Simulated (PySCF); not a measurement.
One change at a time: excitation energies

Computed with TDDFT CAM-B3LYP/def2-SVPD, vertical, gas phase, core orbitals frozen in the response in PySCF 2.14.0, density-fitted response routines. Geometries: GFN2-xTB; one conformer of each isolated species. Triplets are in the Tamm–Dancoff approximation. 'Strongest' means the level of largest summed f among the lowest 8 singlets; it needn't be the same kind of state in each.

Parent: `CCC(=O)[SiH3]`, with lowest singlet excitation energy 3.50 eV, HOMO energy -8.27 eV, energy of the strongest computed level 7.19 eV, HOMO–LUMO gap 8.24 eV. Its spectrum: 354 nm (f 0.001); 193 nm (f 0.001); 177 nm (f 0.085); 173 nm (f 0.090); 168 nm (f 0.036).

Shifts from the parent:

```
                      change                  SMILES  Δ S1 (eV)  Δ HOMO (eV)  Δ strongest (eV)  Δ gap (eV)
            C replaced by Si      O=C([SiH3])C[SiH3]      +0.03        -0.04             -0.10       -0.08
    H on Si replaced by C2H5         CC[SiH2]C(=O)CC      +0.07        +0.13             +0.29       +0.05
CH2 inserted into a C-C bond          CCCC(=O)[SiH3]       0.00        +0.03             -0.18        0.00
    H on Si replaced by OCH3         CCC(=O)[SiH2]OC      +0.02        +0.15             +0.40       -0.03
  O inserted into a C-C bond          CCOC(=O)[SiH3]      +1.62        -0.91             +0.85       +1.52
  H on C replaced by ethynyl  C#C[C@H](C)C(=O)[SiH3]      +0.02        -0.11             +0.15       -0.10
```

(1) Predict the same shifts for this change: SiH2 inserted into a C-C bond (`C[SiH2]CC(=O)[SiH3]`).

Answers

(1) Δ lowest singlet excitation energy +0.03 eV, Δ HOMO energy +0.02 eV, Δ energy of the strongest computed level -0.15 eV, Δ HOMO–LUMO gap -0.12 eV. Spectrum: 3.53 eV (f 0.001); 6.44 eV (f 0.002); 6.87 eV (f 0.028); 7.03 eV (f 0.213); 7.28 eV (f 0.027). No change lowers S1 by more than 0.03 eV, and it rises most with O inserted into a C-C bond (+1.62 eV). S1 is simply the lowest singlet of each species and needn't be the same kind of state throughout. Over these 7 changes the shifts of S1 and of the HOMO–LUMO gap correlate with r = 1.00.

Cost: 8 timed runs behind this (TDDFT CAM-B3LYP/def2-SVPD; inputs of 13 to 19 atoms) took 27 s to 1.9 min of wall time each (median 52 s), on one thread of Arm Neoverse N1 or Arm Neoverse V2. The hosts were shared, so the times are rough.
